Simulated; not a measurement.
Born–Oppenheimer molecular dynamics of CH5BrSeSi (9 atoms, charge 0, multiplicity 1). It starts at the highest image of a converged band. Of that band: Neighbouring images differ by up to 1.7 eV, so the band resolves the path poorly. A vibrational analysis at the climbing image gives one clearly imaginary mode, 368i cm⁻¹: a first-order saddle point.

The calculation used RKS BLYP-D4/def2-SVP.

| Property | Result |
| --- | --- |
| ensemble | NVE (velocity Verlet) |
| time step | 0.5 fs |
| steps asked | 200 |
| starting velocities drawn for | 300 K |
| seed | 8633 |

First frame:

```xyz
9
Properties=species:S:1:pos:R:3
C -0.739 0.782 -0.675
Si -0.665 -0.889 0.248
Se 2.045 -0.555 1.147
Br -0.289 -2.475 -1.356
H -0.699 1.621 0.049
H -1.703 0.840 -1.222
H 0.088 0.884 -1.404
H 0.362 -1.055 1.540
H 1.688 0.800 1.656
```

(1) How far do the bonds stretch over the last three quarters of this one trajectory? (Pairs bonded in most of those frames.)

## Answers

(1) 
```
   bond  mean (Å)  spread (Å)  shortest  longest
 C1–Si2     1.950       0.027      1.89     1.99
  C1–H5     1.115       0.020      1.08     1.15
  C1–H6     1.120       0.025      1.08     1.16
  C1–H7     1.109       0.008      1.10     1.13
Si2–Br4     2.347       0.044      2.28     2.40
 Se3–H8     1.503       0.035      1.44     1.56
 Se3–H9     1.492       0.015      1.47     1.51
```

Mean temperature of the second half: 281 K. The conserved energy stayed within 0.11 meV per atom of its start (net change 0.011 meV per atom), so the integration is sound. A run of 0.1 ps of so small a system gives no equilibrium averages. The orbitals stay closed-shell, which can raise the energy where a bond breaks towards radicals; this wasn't checked here.

Time of the run: 5.1 min on 2 threads of Intel(R) Xeon(R) Platinum 8488C (Sapphire Rapids) (shared host), peak memory 0.19 GiB.
